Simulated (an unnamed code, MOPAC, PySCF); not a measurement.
Species: C$_{3}$H$_{8}$S, charge 0, multiplicity 1. SMILES: CCCS
Geometry: optimised at B3LYP-D3(BJ)/def2-TZVP (unnamed code).

Wanted: enthalpy of formation at 298 K, in kcal/mol. Conventions: open shells spin-unrestricted; no spin-orbit coupling; frozen cores in correlated levels; non-relativistic; LANL2DZ with its own core potentials from Na on; 6-311+G** with 5d, 6d on Na to Ar in the unnamed code; PM7 with its own dispersion and hydrogen-bond terms; 6-31G* and kin with 6d, 5d where marked; dispersion terms only where a functional's name holds one. CBS(X,Y): correlation extrapolated as X^-3; Hartree-Fock from the larger set. The bracket is a focal-point correction in the basis named. Ab initio and DFT rows: single points at B3LYP-D3(BJ) geometries (unnamed code), with unscaled harmonic terms from B3LYP/6-31G* (unnamed code) at its own minima, enthalpies of formation by atomisation with measured atoms. Semi-empirical rows: MOPAC heats of formation at their own minima for 298 K.

Measured values: CRC Handbook, as tabulated in the package chemicals; they hold spin-orbit and core effects, anharmonicity and other conformers. 

Value to compare with, the measured value: -16.2 kcal/mol.

```csv
level,program,enthalpy of formation at 298 K (kcal/mol),error
PM3,MOPAC,-15.3,0.9
PM7,MOPAC,-16.6,-0.4
HF/3-21G,unnamed code,294.5,310.7
PBE/LANL2DZ,unnamed code,1.6,17.8
PBE/6-311+G**,unnamed code,-21.4,-5.2
BLYP/6-31G*,unnamed code,1.9,18.1
B3LYP/STO-3G,unnamed code,-226.8,-210.6
B3LYP/3-21G,unnamed code,12.0,28.2
B3LYP/6-31+G*,unnamed code,0.6,16.8
B3LYP/6-31G**,unnamed code,-14.9,1.3
B3LYP/def2-SVP,unnamed code,-10.2,6.0
PBE0/6-311+G**,unnamed code,-11.2,5.0
B3PW91/6-31G* (5d),PySCF,-13.1,3.1
B3LYP-D3(BJ)/def2-TZVPD,unnamed code + dftd3,-16.1,0.1
PBE0/def2-TZVPD,unnamed code,-16.3,-0.1
B2PLYP-D3(BJ)/def2-TZVPD,unnamed code + dftd3,-4.2,12.0
"RI-MP2/CBS(aug-cc-pV(T+d)Z,aug-cc-pV(Q+d)Z)+[CCSD(T)-MP2]/aug-cc-pV(T+d)Z",unnamed code,-16.4,-0.2
```

Among the 13 habitual levels, HF/3-21G lies farthest from the measured value (310.7 kcal/mol); 10 of 13 lie above it, and their mean absolute error is 48.0 kcal/mol, the median 6.0. One case shows no general order.

The levels are drawn from those run, B3LYP/6-31G* more often than the rest, none by its result; left out are runs that failed, that the program found above a lower state of the same kind, or whose <S^2> lies over 0.5 above the pure value.
